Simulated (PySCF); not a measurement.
## CmSi from Hartree–Fock to correlated methods

State: 2S+1 = 11, about 7.0 electrons in the 5f shell (Mulliken). Set-up: PySCF, spin-free X2C with a Gaussian nucleus, basis sets Cm ANO-RCC-VDZP, Si ANO-RCC-VDZP. De refers to Cm (5f7 6d1 7s2) + Si in their high-spin ground configurations, without counterpoise correction. The functionals are run spin-unrestricted. A positive dipole means Cm(−)Si(+).

| Level | Re (Å) | ωe (cm⁻¹) | De (eV) | μ (D) |
| --- | --- | --- | --- | --- |
| ROHF | 2.876 | 241 | n/a | -3.25 |
| ROHF-MP2 | 2.699 | 274 | n/a | n/a |
| ROHF-SCS-MP2 | 2.739 | 269 | n/a | n/a |
| PBE | 2.740 | 276 | 2.93 | -3.95 |
| PBEsol | 2.712 | 286 | 3.17 | -3.87 |
| r²SCAN | 2.722 | 284 | 2.72 | -4.09 |
| M06-L | 2.782 | 270 | 2.92 | -3.26 |
| PBE0 | 2.735 | 281 | 2.66 | -3.80 |

(1) What does a quarter of exact exchange do here, going from PBE to PBE0?

(2) What does the step from GGA to meta-GGA do here, going from PBE to r²SCAN?

(3) What does second-order correlation do here, going from ROHF to ROHF-MP2?

Correlated steps freeze 39 core orbitals. These are scalar-relativistic numbers at best; spin–orbit coupling would shift them, the dissociation energy most. With d or f electrons several states lie close, and the lowest PBE0 determinant need not be the measured ground state.

The whole job (state search and all levels along the bond) took about 22 min on 2 threads of AMD EPYC 7R43 64-Core (shared host), peak memory 2.5 GiB.

Results:

(1) PBE0 less PBE: -0.5 pm in Re, +1.8 % in ωe, -0.27 eV in De. Exact exchange removes part of the self-interaction that spreads semilocal densities, and in most molecules shortens and stiffens the bond and lowers De.

(2) r²SCAN less PBE: -1.8 pm in Re, +2.9 % in ωe, -0.21 eV in De. 

(3) ROHF-MP2 less ROHF: -17.7 pm in Re, +13.7 % in ωe. Correlation nearly always deepens the well. The bond shortens, as is common for weak, ionic, metallic or heavy-atom bonds, where dispersion and the correlation of outer-core electrons can pull the atoms together.
